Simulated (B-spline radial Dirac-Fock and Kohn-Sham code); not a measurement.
Sg²⁺: non-radiative channels of the 4p1/2 vacancy

System: the Sg²⁺ ion, 1s2 2s2 2p6 3s2 3p6 3d10 4s2 4p6 4d10 4f14 5s2 5p6 5d10 5f14 6s2 6p6 6d3 7s1 (predicted ground configuration).

The computed values come from a radial B-spline solver: one-electron (LDA, Dirac) transition rates at Dirac-Fock energies. Kinetic energies are configuration averages from the vacuum level; the two-hole energies are estimated from single-hole states.

```csv
transition,kinetic energy (eV),width (meV),share (%)
N2-N4N6,26.11,513,3.6
N2-N4N7,47.44,2840,19.9
N2-N5N6,113.5,1660,11.6
N2-N5N7,141.9,387,2.7
N2-N4O1,223.3,723,5.1
N2-N4O2,322.0,622,4.3
N2-N5O2,412.1,511,3.6
N2-N4O3,466.6,565,4.0
N2-N6O2,873.3,445,3.1
N2-N7O2,898.3,665,4.7
```

Coster-Kronig rates are the weakest part of this model and often come out 1.5 to 2.5 times too large. Super-Coster-Kronig decay this fast strains the one-particle picture, and such widths tend to come out too large. The listed channels hold 62 % of the non-radiative rate. Summed by principal shells, of 14.3 eV in all: NNO 49.1 %, NNN 39.7 %, NNP 5.5 %, NOO 4.8 %, NOP 0.8 %.
